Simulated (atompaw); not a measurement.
**Pseudopotential generation for berkelium (Bk): PAW (atompaw), PBE, scalar-relativistic.**

berkelium, PAW, made with atompaw 4.2.0.5 (PBE, scalar-relativistic). Core [Xe] 4f14 5d10 6s2, reference 5f8.5 6p6 6d0.5 7s2 7p0. Waves: 7s (bound): rc 3.00 bohr; 7s channel at 0.7 Ry: rc 3.00 bohr; 6p (bound): rc 2.90 bohr; 7p (bound, empty): rc 3.00 bohr; 6d (bound): rc 3.00 bohr; 6d channel at 2.85 Ry: rc 3.00 bohr; 5f (bound): rc 0.40 bohr; 5f channel at -0.1 Ry: rc 0.40 bohr. Local part: bessel scheme, radius 2.10 bohr. Core correction: smooth core density matched at 2.65 bohr. Augmentation charge: sinc compensation charge, radius 2.75 bohr; PAW radius 3.00 bohr; waves and projectors: custom polynom vanderbiltortho.

All-electron outer shells of the reference configuration (PBE, scalar-relativistic, ld1.x):

```tsv
shell	level (eV)	outermost node (bohr)	outermost maximum (bohr)
5d	-123.88	0.39	0.71
6s	-56.32	0.70	1.21
6p	-25.20	0.80	1.46
5f	-5.59	0.39	0.89
7s	-4.32	1.58	3.24
6d	-1.43	0.96	2.31
7p	-1.03	2.05	4.89
```

Calculated quality:

```json
{
  "Ghost test": "ghost state, extra bound levels that the all-electron valence spectrum of the same l lacks: s at -73.7 eV (other channels not judged); a true bound ghost makes a file unfit for plane-wave use (spherical-Bessel basis up to 400 Ry, 20 bohr box)",
  "Lowest eigenvalue of the overlap operator": "0.18 (s channel)",
  "Overlap eigenvalues printed by atompaw (projector basis)": "0.336, 0.776, 2.38, 3.41, 12.9, 154, 250, 1.97e+03",
  "Share of each valence orbital outside the PAW sphere": "7s 72 %, 6p 3 %, 7p 95 %, 6d 52 %, 5f 2 %"
}
```

Generation and tests took about 15 s on one core of a shared server CPU.
